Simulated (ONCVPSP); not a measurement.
**Po ONCV: all-electron and pseudo phase curves**

```
Element                 : polonium
Generator               : ONCVPSP 4.0.1
Type                    : optimised norm-conserving Vanderbilt (ONCV)
Functional              : PBE
Relativity              : scalar-relativistic
Frozen core             : [Xe] 4f14 5d10
Valence charge          : 6
Reference configuration : 6s2 6p4
Partial waves           : 6s: rc 1.90 bohr, ncon 4, nbas 9, qcut 2.7 1/bohr, local; 6p: rc 2.00 bohr, ncon 4, nbas 8, qcut 4 1/bohr, 2 projectors, debl 2.2 Ha
Local potential         : the s channel
Core correction         : none
```

The phase is arctan(r·R′/R) of the radial function R(r), unwrapped; energies in Ha, scanned from -2 to 5 Ha. A pole is an energy at which the radial function vanishes at the test radius. The pseudo phase is shifted by a multiple of π to meet the all-electron one at the reference energy, and phase errors are pseudo minus all-electron; the curves can meet again beyond the range given. Levels narrower than the energy grid can be missing from the lists of poles.

```tsv
channel	radius (bohr)	reference energy (Ha)	poles, all-electron	poles, pseudo	unbroken range about the reference energy with phases within 0.05 rad	phase error 1 Ha above the reference energy (rad)
s	1.93	-0.62	1.59	1.09	below 1.0	-0.020
p	2.03	-0.21	2.52	2.51	below 4.1	-0.001
```

Phases in the p channel:

```json
{"E (Ha)": "-1.98", "all-electron": "1.178", "pseudo": "1.168"}
{"E (Ha)": "-1.80", "all-electron": "1.141", "pseudo": "1.132"}
{"E (Ha)": "-1.62", "all-electron": "1.096", "pseudo": "1.087"}
{"E (Ha)": "-1.44", "all-electron": "1.038", "pseudo": "1.031"}
{"E (Ha)": "-1.26", "all-electron": "0.963", "pseudo": "0.956"}
{"E (Ha)": "-1.08", "all-electron": "0.862", "pseudo": "0.856"}
{"E (Ha)": "-0.90", "all-electron": "0.720", "pseudo": "0.715"}
{"E (Ha)": "-0.72", "all-electron": "0.518", "pseudo": "0.515"}
{"E (Ha)": "-0.54", "all-electron": "0.237", "pseudo": "0.235"}
{"E (Ha)": "-0.36", "all-electron": "-0.113", "pseudo": "-0.114"}
{"E (Ha)": "-0.18", "all-electron": "-0.464", "pseudo": "-0.464"}
{"E (Ha)": "0.00", "all-electron": "-0.747", "pseudo": "-0.747"}
{"E (Ha)": "0.18", "all-electron": "-0.949", "pseudo": "-0.950"}
{"E (Ha)": "0.36", "all-electron": "-1.092", "pseudo": "-1.093"}
{"E (Ha)": "0.54", "all-electron": "-1.194", "pseudo": "-1.195"}
{"E (Ha)": "0.72", "all-electron": "-1.270", "pseudo": "-1.271"}
{"E (Ha)": "0.90", "all-electron": "-1.329", "pseudo": "-1.330"}
{"E (Ha)": "1.08", "all-electron": "-1.375", "pseudo": "-1.376"}
{"E (Ha)": "1.26", "all-electron": "-1.413", "pseudo": "-1.414"}
{"E (Ha)": "1.44", "all-electron": "-1.445", "pseudo": "-1.445"}
{"E (Ha)": "1.62", "all-electron": "-1.472", "pseudo": "-1.472"}
{"E (Ha)": "1.80", "all-electron": "-1.496", "pseudo": "-1.496"}
{"E (Ha)": "1.98", "all-electron": "-1.517", "pseudo": "-1.517"}
{"E (Ha)": "2.16", "all-electron": "-1.536", "pseudo": "-1.537"}
{"E (Ha)": "2.34", "all-electron": "-1.554", "pseudo": "-1.554"}
{"E (Ha)": "2.52", "all-electron": "-1.571", "pseudo": "-1.572"}
{"E (Ha)": "2.70", "all-electron": "-1.587", "pseudo": "-1.588"}
{"E (Ha)": "2.88", "all-electron": "-1.603", "pseudo": "-1.605"}
{"E (Ha)": "3.06", "all-electron": "-1.618", "pseudo": "-1.622"}
{"E (Ha)": "3.24", "all-electron": "-1.634", "pseudo": "-1.640"}
{"E (Ha)": "3.42", "all-electron": "-1.650", "pseudo": "-1.660"}
{"E (Ha)": "3.60", "all-electron": "-1.667", "pseudo": "-1.682"}
{"E (Ha)": "3.78", "all-electron": "-1.685", "pseudo": "-1.709"}
{"E (Ha)": "3.96", "all-electron": "-1.705", "pseudo": "-1.742"}
{"E (Ha)": "4.14", "all-electron": "-1.727", "pseudo": "-1.788"}
{"E (Ha)": "4.32", "all-electron": "-1.752", "pseudo": "-1.856"}
{"E (Ha)": "4.50", "all-electron": "-1.782", "pseudo": "-1.973"}
{"E (Ha)": "4.68", "all-electron": "-1.818", "pseudo": "-2.226"}
{"E (Ha)": "4.86", "all-electron": "-1.863", "pseudo": "-2.911"}
```

Time and hardware: the ONCVPSP run behind this took 2.9 s (wall time) on one thread (processor not recorded).
